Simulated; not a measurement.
A set of 12 reactions (group exchange), with CCSD(T)/CBS values in kJ/mol:

```csv
reaction,ΔE
`CBC=O` + `COC[SiH2]O` → `CB[SiH2]O` + `COCC=O`,17.1
`CBC=O` + `Cc1ccno1` → `Cc1cc(C)on1` + `BC=O`,34.0
`CNBB(O)S` + `CC#CS` → `BB(O)S` + `CNCC#CS`,234.4
`O[SiH2]B(F)Cl` + `FC(F)Cl` → `O[SiH2]B(F)F` + `FC(Cl)Cl`,-42.1
`C[C]1(C)[O][AlH]1` + `CC1C=N1` → `CC1(C)C=N1` + `C[CH]1[O][AlH]1`,1.1
`OB(O)O[SiH3]` + `N=C[SiH3]` → `N=C([SiH3])[SiH3]` + `OB(O)O`,98.9
`NCN` + `B1C=N1` → `NCB1C=N1` + NH₃,-54.6
`[CH3][In]([CH3])[F]` + `OC[TeH]` → `[CH3][In]([F])[TeH]` + `CCO`,-142.6
`[OH][Al]([SiH3])[Cl]` + `O=C/C=C\O` → `O=[CH][Al]([OH])[SiH3]` + `O/C=C\Cl`,290.2
`C[C](=O)[SnH3]` + `BC` → `B[CH2][SnH3]` + `CC=O`,-42.7
`B[SiH2]SC#N` + `CCCI` → `BCCI` + `C[SiH2]SC#N`,-63.9
`COC(F)CCl` + `[OH][GeH2][F]` → `[OH][GeH]([F])[CH2]Cl` + `COCF`,-7.4
```

Computed with an electronic-structure code on PBE0-D4/def2-TZVP structures; ΔE is electronic, products minus reactants. CCSD(T)/CBS adds triple-zeta CCSD(T) − MP2 to the extrapolated MP2 energy (def2 sets, frozen cores). This one scheme is used for every species. Double bonds are as drawn, so ΔE can hold a change between cis and trans. Functionals use def2-TZVPP. B3LYP here is the variant with VWN-RPA as its local correlation; programs differ in this. def2 core potentials past Kr. For Ge, I, In, Sn, Te outer-core shells are correlated without core-valence functions, which leaves a few kJ/mol of doubt a bond. Scalar relativity is left out up to krypton. One conformer a species, not always the lowest. Close contacts that the SMILES don't draw, and that count in the energies: S···B 2.08 Å in `B[SiH2]SC#N`.

Question: Give the mean, mean absolute and largest difference (level minus CCSD(T)/CBS, kJ/mol) for: PBE-D4, r2SCAN-D4, PBE0-D4, B3LYP-D4, ωB97X-V, B2PLYP, PBE, B3LYP, HF/def2-TZVPP, MP2/def2-TZVPP, HF/def2-QZVPP, MP2/def2-QZVPP, HF/CBS(def2), MP2/CBS(def2). (Best estimate.)

Answer: The calculation gave: 
```tsv
level	mean	mean absolute	largest
PBE-D4	2.9	7.5	25.2
r2SCAN-D4	4.1	5.3	23.4
PBE0-D4	1.7	5.2	13.2
B3LYP-D4	1.9	2.9	11.7
ωB97X-V	1.0	3.6	7.5
B2PLYP	1.6	2.8	8.7
PBE	2.9	6.8	22.7
B3LYP	1.8	3.7	12.3
HF/def2-TZVPP	-3.1	15.6	-55.6
MP2/def2-TZVPP	1.1	2.8	12.3
HF/def2-QZVPP	-3.1	15.6	-56.7
MP2/def2-QZVPP	0.8	2.9	11.7
HF/CBS(def2)	-3.1	15.6	-56.8
MP2/CBS(def2)	0.6	3.1	12.1
```

The largest T1 diagnostic in the set is 0.021, for `BC=O` (customary mark 0.02).

CCSD(T)/CBS is a level of theory with its own doubt, and the functionals carry their triple-zeta basis error, so these figures describe this set and don't rank the functionals.

Wall-clock times of runs on species here (4 to 14 atoms): PBE-D4/def2-TZVPP single point (47 runs), 0.75 to 6.5 s each on 2 to 4 threads, plus one NVIDIA H100 GPU for one of the runs; r2SCAN-D4/def2-TZVPP single point (47 runs), 1.4 to 10 s each on 2 to 4 threads, plus one NVIDIA H100 GPU for one of the runs; MP2/def2-QZVPP single point (41 runs), 5.5 to 55 s each on 2 to 4 threads, plus one NVIDIA H100 GPU for one of the runs; PBE0-D4/def2-TZVP vibrational analysis (39 runs), 7.5 s to 5.9 min each on 2 to 4 threads, plus one NVIDIA H100 GPU for one of the runs. They ran on various AMD EPYC, Arm Neoverse and Intel Xeon processors (where recorded). Some hosts and some GPUs were shared, and the program was a development build.
